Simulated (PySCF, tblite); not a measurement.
Isomers of C4H7FO3Si, one GFN2-xTB conformer each. Single-point energies are computed at PBE0/pcSseg-1 (PySCF, gas phase, no added dispersion term), electronic only.

```tsv
SMILES	GFN2-xTB relative energy (kcal/mol)
OCC1=C(O[SiH2]O)[C@H]1F	67.9
O=C(O)[C@@H]1CCO[Si@H]1F	0.0
```

Conformers: `[OH:1][CH2:2][C:3]1=[C:4]([O:5][SiH2:6][OH:7])[C@H:8]1[F:9]` with H–O1–C2–C3 -174°, O1–C2–C3–C4 20°, C3–C4–O5–Si6 12°, C4–O5–Si6–O7 -4°, O5–Si6–O7–H -20°; `[O:1]=[C:2]([OH:3])[C@@H:4]1[CH2:5][CH2:6][O:7][Si@H:8]1[F:9]` with O1–C2–O3–H 0°, O1–C2–C4–C5 16°, C2–C4–C5–C6 -87°, C4–C5–C6–O7 -38°, C5–C6–O7–Si8 29°, C6–O7–Si8–F9 -123°.

What does PBE0/pcSseg-1 give for the same structures?

| SMILES | PBE0/pcSseg-1 E (Eh) | PBE0/pcSseg-1 (kcal/mol) | GFN2-xTB (kcal/mol) | point group |
| --- | --- | --- | --- | --- |
| O=C(O)[C@@H]1CCO[Si@H]1F | -771.07968 | 0.0 | 0.0 | C1 |
| OCC1=C(O[SiH2]O)[C@H]1F | -770.93224 | 92.5 | 67.9 | C1 |

Both levels put the same isomer lowest. As drawn, the lower has a C=O bond, a C(=O)–O unit and an Si–F bond, which the higher lacks; the higher has a three-membered ring and a C=C bond outside aromatic rings, which the lower lacks.

Which frontier levels, dipoles and rotational constants go with these structures?

```csv
SMILES,"HOMO (eV, PBE0/pcSseg-1)",LUMO (eV),dipole (D),"A, B, C (MHz)"
O=C(O)[C@@H]1CCO[Si@H]1F,-8.23,-0.06,1.68,"2057, 1198, 896.5"
OCC1=C(O[SiH2]O)[C@H]1F,-7.24,0.30,3.68,"1708, 1046, 691.4"
```

What happens when harmonic zero-point energies from GFN2-xTB frequencies are added?

| SMILES | ZPE (kcal/mol) | electronic (kcal/mol) | with ZPE (kcal/mol) |
| --- | --- | --- | --- |
| O=C(O)[C@@H]1CCO[Si@H]1F | 70.5 | 0.0 | 0.0 |
| OCC1=C(O[SiH2]O)[C@H]1F | 65.7 | 92.5 | 87.8 |

The zero-point energies span 4.8 kcal/mol. The order is unchanged.

Wall times with 16 atoms in the input: PBE0/pcSseg-1 NMR shielding in PySCF (2 runs), 38 to 51 s each. They ran on one thread of Arm Neoverse V1. Each time covers all that its run computed. The hosts were shared with other jobs, which can slow a run.
